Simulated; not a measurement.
Neutral livermorium, 116 electrons, occupied as [Rn] 5f14 6d10 7s1 7p5 (a chosen configuration; the ground configuration is not known).

Method: scalar-relativistic Kohn-Sham, LDA (Slater exchange, Perdew-Wang correlation), spin-polarised, spherical densities, point nucleus; open shells are filled with parallel spins first (spin-orbit coupling, left out, can overturn this in heavy ions); computed with a radial shooting solver on a logarithmic mesh with Libxc functionals.

Energy parts (hartree):
part                        energy
total                  -51880.3941
kinetic                 73302.7417
electron-nucleus      -142585.5877
Hartree                 18111.9937
exchange-correlation     -709.5418

Orbitals (lengths in bohr, moments of r in powers of bohr):
1s up: occ. 1; eigenvalue (hartree) -7881.974; <r^2> 0.0001204
1s down: occ. 1; eigenvalue (hartree) -7881.972; <r^2> 0.0001204
2s up: occ. 1; eigenvalue (hartree) -1636.648; <r^2> 0.001748
2s down: occ. 1; eigenvalue (hartree) -1636.647; <r^2> 0.001748
2p up: occ. 3; eigenvalue (hartree) -1179.582; <r^2> 0.001945
2p down: occ. 3; eigenvalue (hartree) -1179.581; <r^2> 0.001945
3s up: occ. 1; eigenvalue (hartree) -442.3597; <r^2> 0.01153
3s down: occ. 1; eigenvalue (hartree) -442.3588; <r^2> 0.01153
3p up: occ. 3; eigenvalue (hartree) -321.4455; <r^2> 0.01457
3p down: occ. 3; eigenvalue (hartree) -321.4446; <r^2> 0.01457
3d up: occ. 5; eigenvalue (hartree) -256.6716; <r^2> 0.01255
3d down: occ. 5; eigenvalue (hartree) -256.6708; <r^2> 0.01255
4s up: occ. 1; eigenvalue (hartree) -129.0095; <r^2> 0.05157
4s down: occ. 1; eigenvalue (hartree) -129.0083; <r^2> 0.05157
4p up: occ. 3; eigenvalue (hartree) -90.10980; <r^2> 0.06811
4p down: occ. 3; eigenvalue (hartree) -90.10853; <r^2> 0.06811
4d up: occ. 5; eigenvalue (hartree) -65.52764; <r^2> 0.07363
4d down: occ. 5; eigenvalue (hartree) -65.52631; <r^2> 0.07362
4f up: occ. 7; eigenvalue (hartree) -43.38809; <r^2> 0.06590
4f down: occ. 7; eigenvalue (hartree) -43.38683; <r^2> 0.06590
5s up: occ. 1; eigenvalue (hartree) -35.07819; <r^2> 0.1960
5s down: occ. 1; eigenvalue (hartree) -35.07628; <r^2> 0.1960
5p up: occ. 3; eigenvalue (hartree) -22.01309; <r^2> 0.2725
5p down: occ. 3; eigenvalue (hartree) -22.01088; <r^2> 0.2725
5d up: occ. 5; eigenvalue (hartree) -12.92233; <r^2> 0.3463
5d down: occ. 5; eigenvalue (hartree) -12.91961; <r^2> 0.3463
5f up: occ. 7; eigenvalue (hartree) -4.70272; <r^2> 0.4737
5f down: occ. 7; eigenvalue (hartree) -4.69933; <r^2> 0.4735
6s up: occ. 1; eigenvalue (hartree) -7.24743; <r^2> 0.7748
6s down: occ. 1; eigenvalue (hartree) -7.24270; <r^2> 0.7744
6p up: occ. 3; eigenvalue (hartree) -3.55677; <r^2> 1.230
6p down: occ. 3; eigenvalue (hartree) -3.54854; <r^2> 1.226
6d up: occ. 5; eigenvalue (hartree) -1.05344; <r^2> 2.229
6d down: occ. 5; eigenvalue (hartree) -1.03413; <r^2> 2.207
7s up: occ. 1; eigenvalue (hartree) -0.88723; <r^2> 4.102
7s down: occ. 0; eigenvalue (hartree) -0.85401; <r^2> 4.102
7p up: occ. 3; eigenvalue (hartree) -0.23795; <r^2> 9.609
7p down: occ. 2; eigenvalue (hartree) -0.21010; <r^2> 10.13

The highest occupied level is 7p down at -5.717 eV. The configuration is held as typed, so some empty levels lie below it. Summed over all electrons, <r^2> = 98.82 bohr^2, which gives a Langevin (diamagnetic) susceptibility term of -78.3 x 10^-6 cm^3/mol. The density falls to 0.001 e/bohr^3 at r = 4.94 bohr.

The run behind this took 0.41 s of wall time on one thread (processor not recorded).
